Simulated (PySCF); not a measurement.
SMILES CCCB(Cl)CCC (GFN2-xTB optimised geometry):

```
22

B     -0.115     0.597     0.000
Cl    -0.964     2.078     0.000
C     -0.915    -0.774    -0.003
C     -2.411    -0.692    -0.324
C     -3.077    -2.062    -0.273
H     -0.805    -1.232     0.987
H     -0.445    -1.481    -0.692
H     -2.900    -0.026     0.389
H     -2.543    -0.262    -1.319
H     -2.618    -2.737    -0.992
H     -4.136    -1.982    -0.507
H     -2.977    -2.499     0.718
C      1.473     0.597     0.000
C      2.155     1.908     0.408
C      3.673     1.799     0.349
H      1.809     0.342    -1.012
H      1.852    -0.209     0.635
H      1.824     2.711    -0.254
H      1.849     2.173     1.422
H      4.027     1.016     1.017
H      4.136     2.737     0.647
H      4.001     1.560    -0.660
```

Calculation: B3LYP/def2-SVP (PySCF 2.14.0).

What are the frontier orbital energies and the dipole moment?

HOMO-2 -8.86 eV, HOMO-1 -8.84 eV, HOMO -7.54 eV, LUMO -0.64 eV, LUMO+1 1.31 eV; dipole moment 0.81 D.

On the same geometry PBE/def2-SVP (PySCF) gives HOMO-2 -7.67 eV, HOMO-1 -7.67 eV, HOMO -6.41 eV, LUMO -1.45 eV, LUMO+1 0.80 eV; dipole moment 0.80 D.

Meta-Löwdin charges at B3LYP/def2-SVP: B1 0.19, Cl2 -0.05, C3 -0.28, C4 -0.14, C5 -0.28, H6 0.11, H7 0.10, H8 0.08, H9 0.08, H10 0.09, H11 0.09, H12 0.09, C13 -0.28, C14 -0.14, C15 -0.28, H16 0.11, H17 0.10, H18 0.08, H19 0.08, H20 0.09, H21 0.09, H22 0.09.
